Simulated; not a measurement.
Values are calculated unless marked as measured or tabulated.
The fermium ion Fm2+, configuration [Rn] 5f12. Code: a radial shooting solver on a logarithmic mesh with Libxc functionals. Model: Dirac Kohn-Sham, PBE, spin-unpolarised, spherical densities, finite nucleus; open shells are shared between the two j in proportion to 2j + 1; Fermi nuclear charge, rms radius 5.89 fm (estimated from 0.836 A^(1/3) + 0.57 fm).

Spin-orbit splittings of the eigenvalues, e(l+1/2) - e(l-1/2), with zeta = 2 splitting/(2l+1) and mean radii in bohr:

shell  occ.  splitting (eV)  zeta (eV)  <r> j=l-1/2  <r> j=l+1/2
2p        6            5846       3897      0.03950      0.05089
3p        6            1376      917.4       0.1208       0.1412
3d       10           264.4      105.8       0.1211       0.1270
4p        6           373.6      249.0       0.2760       0.3147
4d       10           66.33      26.53       0.3084       0.3195
4f       14           18.42      5.263       0.3022       0.3075
5p        6           96.66      64.44       0.5843       0.6659
5d       10           14.29      5.715       0.7282       0.7562
5f       12           1.969     0.5625        1.091        1.133
6p        6           14.71      9.806        1.399        1.676
6d        0          0.7910     0.3164        2.578        2.720
7p        0           1.744      1.163        3.830        4.388

The calculation behind this took 0.24 s of wall time on one thread of Intel Xeon Platinum 8375C. The host was shared with other jobs, which can slow a run.
